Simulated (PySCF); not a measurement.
# Ionisation energy of Am(2+) by level of theory

Am(2+) [Rn] 5f7 (8S) → Am(3+) [Rn] 5f6 (7F), as a difference of total energies. Computed with PySCF 2.14 in cc-pVDZ-X2C, with the spin-free X2C one-electron Hamiltonian (Gaussian nucleus). The calculations carry no spin-orbit coupling.

```tsv
method	ionisation energy (eV)
UHF	21.219
BP86	23.928
BLYP	23.584
wB97X-V	23.186
```

The reference lies between the lowest fine-structure levels, while these numbers refer to the centres of the terms.

For comparison: 21.7 ± 0.4 eV (semi-empirical (NIST evaluation); NIST Atomic Spectra Database, ionization energies).
